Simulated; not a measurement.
Gas-phase electronic energies from the program, PBE0-D4/def2-TZVP geometries. CCSD(T)/CBS adds triple-zeta CCSD(T) − MP2 to the extrapolated MP2 energy (def2 sets, frozen cores). This one scheme is used for every species. Functionals use def2-TZVPP. B3LYP here is the variant with VWN-RPA as its local correlation; programs differ in this. One conformer a species, not always the lowest.

Reaction (substitution at a C–S bond): `BC([SiH3])S[SiH3]` + CH₃OH → `BC([SiH3])OC` + `[SiH3]S`

```tsv
level	ΔE (kJ/mol)	difference from CCSD(T)/CBS
PBE-D4	31.8	-14.0
PBE0-D4	37.8	-8.0
B3LYP-D4	37.9	-7.9
B2PLYP	36.6	-9.2
r2SCAN	30.5	-15.3
PBE0	33.0	-12.8
B3LYP	29.1	-16.7
HF/def2-TZVPP	40.9	-4.9
MP2/def2-TZVPP	49.8	4.0
CCSD/def2-TZVPP	40.1	-5.7
CCSD(T)/def2-TZVPP	40.1	-5.7
HF/def2-QZVPP	41.3	-4.5
MP2/def2-QZVPP	53.3	7.5
SCS-MP2/def2-QZVPP	50.1	4.3
HF/CBS(def2)	41.3	-4.5
CCSD/CBS(def2)	45.9	0.1
CCSD(T)/CBS	45.8	0
```

Largest T1 diagnostic among the species: 0.013.

From PBE to PBE0 (25 % exact exchange), in def2-TZVPP and without D4, ΔE moves by +6.5 kJ/mol. The D4 term adds +8.8 kJ/mol with B3LYP and +4.8 kJ/mol with PBE0; it sums over pairs of atoms, weighted by their polarisabilities, and B3LYP, whose exchange is more repulsive, gets the larger term.

CCSD(T)/CBS has its own doubt, a few kJ/mol and more with outer-core shells, so smaller differences from it don't rank the levels.

Wall times of runs on species here (6 to 14 atoms): PBE-D4/def2-TZVPP single point (4 runs), 1.4 to 4.5 s each; B3LYP-D4/def2-TZVPP single point (4 runs), 1.6 to 10 s each; MP2/def2-QZVPP single point (3 runs), 5.5 to 43 s each; CCSD(T)/def2-TZVPP single point (4 runs), 6.5 s to 17 min each. They ran on 2 to 4 threads of Arm Neoverse V1 (where recorded). Some hosts were shared, and the program was a development build.
